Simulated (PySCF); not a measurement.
**Two-dimensional NMR puzzle**

Compound of formula C5H14OSi3. Correlations simulated from computed shifts and the bond graph:

HSQC (one-bond C–H):
| δH | δC |
| --- | --- |
| 7.09 | 161.0 |
| 6.87 | 149.0 |
| 0.72 | 3.4 |
| 0.60 | 1.9 |
| 0.48 | 3.4 |
| 0.25 | 1.9 |
| -0.38 | -0.8 |

COSY cross peaks (H two or three bonds apart, from the bond graph; peaks can be absent where the dihedral angle is near 90°):
| δH | δH |
| --- | --- |
| 7.09 | 6.87 |
| 7.09 | 5.29 |
| 6.87 | 4.27 |
| 5.29 | -0.38 |
| 0.72 | 0.60 |
| 0.72 | 0.48 |
| 0.72 | 0.25 |
| 0.72 | -0.38 |
| 0.60 | 0.48 |
| 0.60 | 0.25 |
| 0.60 | -0.38 |
| 0.48 | 0.25 |
| 0.48 | -0.38 |
| 0.25 | -0.38 |

HMBC (two and three bonds, from the bond graph):
| δH | δC |
| --- | --- |
| 7.09 | 149.0, -0.8 |
| 6.87 | 161.0 |
| 5.29 | 161.0, 149.0, 3.4, 1.9, -0.8 |
| 4.27 | 161.0, 149.0 |
| 0.72 | 1.9, -0.8 |
| 0.60 | 3.4, -0.8 |
| 0.48 | 1.9, -0.8 |
| 0.25 | 3.4, -0.8 |
| -0.38 | 161.0, 3.4, 1.9 |

Non-relativistic, isolated molecule, one computed conformer, averaged over atoms made equivalent by symmetry, fast rotation or ring inversion. Structure optimised with GFN2-xTB; shielding tensors at PBE0/pcSseg-1 (GIAO); PySCF.

Shifts are taken against calculated references (same method and geometry level): TMS for ¹H (σ = 31.72 ppm) and ¹³C (σ = 186.93 ppm).

Exchangeable hydrogens are left out of these lists.

**Question.** Work out the connectivity.

**Answer.** SMILES [SiH3]/C=C/[Si@@H](O[SiH3])C1CC1.

Numbering as in the mapped SMILES `[SiH3:1]/[CH:2]=[CH:3]/[Si@@H:4]([O:5][SiH3:6])[CH:7]1[CH2:8][CH2:9]1`; H(Xn) means a hydrogen on atom n. Ha(C8), Ha(C9) are cis to Si4 on the ring; Hb(C8), Hb(C9) are trans to Si4 on the ring.

- δC 161.0 is C3, an alkene CH (δH 7.09).
- δC 149.0 is C2, an alkene CH (δH 6.87).
- δC 3.4 is C8, a three-membered-ring carbon (δH 0.48, 0.72).
- δC 1.9 is C9, a three-membered-ring carbon (δH 0.60, 0.25).
- δC -0.8 is C7, a three-membered-ring carbon (δH -0.38).
- COSY links 7.09–6.87, 7.09–5.29, 6.87–4.27, 5.29–-0.38, 0.72–0.60, 0.72–0.48.

The shifts were computed for this structure.

Shifts are as computed. Against solution values, carbons near 30 ppm lie about +3 ppm off and those near 130 ppm about +5 ppm. Of 1309 compounds with measured shifts, 239 miss one by over three times the rms of a fit or turn the order of signals round; such compounds aren't used in these exercises.

Timing: the PBE0/pcSseg-1 NMR shielding run behind this (23 atoms in its input) took 2.3 min (wall time) on one thread of Arm Neoverse N1, with a peak memory of 1.1 GiB. The host was shared with other jobs.
